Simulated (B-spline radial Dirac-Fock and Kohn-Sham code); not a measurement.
Bh: non-radiative channels of the M1 vacancy

System: the Bh atom, [Rn] 5f14 6d5 7s2 (predicted ground configuration).

The computed values come from a radial B-spline solver: one-electron (LDA, Dirac) transition rates at Dirac-Fock energies. Kinetic energies are configuration averages from the vacuum level; the two-hole energies are estimated from single-hole states.

| transition | kinetic energy (eV) | width (meV) | share (%) |
| --- | --- | --- | --- |
| M1-M2O3 | 74.02 | 425 | 2.0 |
| M1-M3N2 | 106.4 | 1010 | 4.8 |
| M1-M2O5 | 245.9 | 314 | 1.5 |
| M1-M4N1 | 611.3 | 579 | 2.7 |
| M1-M3N3 | 678.9 | 394 | 1.9 |
| M1-M5N1 | 968.8 | 757 | 3.6 |
| M1-M3N5 | 1128.5 | 611 | 2.9 |
| M1-M4N3 | 1411.0 | 297 | 1.4 |
| M1-M3N6 | 1593.5 | 4160 | 19.5 |
| M1-M3N7 | 1622.5 | 4800 | 22.5 |
| M1-M5N3 | 1768.8 | 297 | 1.4 |
| M1-M5N5 | 2220.3 | 279 | 1.3 |
| M1-M3O6 | 2416.8 | 494 | 2.3 |
| M1-M3O7 | 2421.3 | 556 | 2.6 |
| M1-M5N6 | 2684.8 | 285 | 1.3 |
| M1-M5N7 | 2715.0 | 383 | 1.8 |

Coster-Kronig rates are the weakest part of this model and often come out 1.5 to 2.5 times too large. The listed channels hold 74 % of the non-radiative rate. Summed by principal shells, of 21.3 eV in all: MMN 71.3 %, MMO 17.0 %, MNN 6.6 %, MNO 2.4 %, MMP 2.1 %, MNP 0.3 %.
